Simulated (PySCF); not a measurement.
The multiplicity was assumed; other spin states weren't computed. def2 core potentials replace the inner electrons of Mo.

B3LYP has the VWN-RPA correlation part, as in Gaussian. Excitations are Tamm–Dancoff values on a coarser integration grid. The basis has no diffuse functions, so Rydberg states are missing or too high.

## Cl2H9MoN3O (charge 0, multiplicity 1)

Calculation: PySCF with B3LYP-D3(BJ)/def2-TZVP // PBE-D3(BJ)/def2-SVP.

* **HOMO**: -4.64 eV
* **dipole moment**: 1.169 e·Å
* **LUMO**: -1.17 eV
* **HOMO–LUMO gap**: 3.47 eV
* **S1 excitation (TDA)**: 1.74 eV
* **S1 oscillator strength**: 0.001
* **T1 excitation (TDA)**: 0.97 eV
* **S1–T1 gap (TDA)**: 0.77 eV
* **charge on the central atom (Mulliken)**: 1.08 e
* **total energy**: -1233.9714 Ha
* **cost**: roughly 40 core-minutes

```xyz
16

Mo     0.4164     0.0156     0.3744
O      0.2299     0.0806     2.0481
Cl    -0.1927    -0.0846    -2.1526
Cl     2.7811     0.0046    -0.0546
N     -1.8759     0.0071     0.2905
H     -2.3482     0.8443     0.6594
H     -2.0328    -0.0327    -0.7325
H     -2.3444    -0.8015     0.7226
N      0.6164     2.1653    -0.1393
H      1.6304     2.3784    -0.1454
H      0.2818     2.2547    -1.1124
H      0.1363     2.8637     0.4432
N      0.6251    -2.1668     0.0300
H      0.2977    -2.3278    -0.9363
H      1.6388    -2.3796     0.0471
H      0.1402    -2.8210     0.6578
```
